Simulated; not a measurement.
The numbers below are computed, except where a source is named.
Effect of the nuclear size on the radium ion Ra+, [Rn] 7s1. Code: a radial shooting solver on a logarithmic mesh with Libxc functionals. Model: Dirac Kohn-Sham, BLYP, spin-unpolarised, spherical densities, finite nucleus; Fermi nuclear charge, rms radius 5.7211 fm. The rms radius is varied about that value; shifts are against it.

rms radius (fm),total energy shift (eV),density at nucleus (e/bohr^3),1s1/2 shift (meV),2s1/2 shift (meV),6s1/2 shift (meV),6p1/2 shift (meV),7s1/2 shift (meV),7p1/2 (empty) shift (meV)
5.0689,-52.7,4.719e+06,-20700,-3340,-7.87,0.690,-0.866,0.228
5.1833,-43.7,4.665e+06,-17100,-2770,-6.53,0.572,-0.717,0.189
5.7211,0,4.436e+06,0.000,0.000,0.000,0.000,0.000,0.000
6.1788,38.9,4.265e+06,15200,2460,5.80,-0.507,0.637,-0.167
6.4648,63.9,4.167e+06,25000,4040,9.53,-0.832,1.05,-0.275

Slopes of the eigenvalues against <r^2> in GHz/fm^2, as finite differences over the two radii next to the reference (eigenvalue slopes, not the field-shift constants of lines): 1s1/2 692000, 2s1/2 112000, 6s1/2 263, 6p1/2 -23.1, 7s1/2 29.0, 7p1/2 (empty) -7.61.

Cost: 5 timed runs behind this needed 0.26 to 0.27 s of wall time each (median 0.26 s), on one thread (processor not recorded).
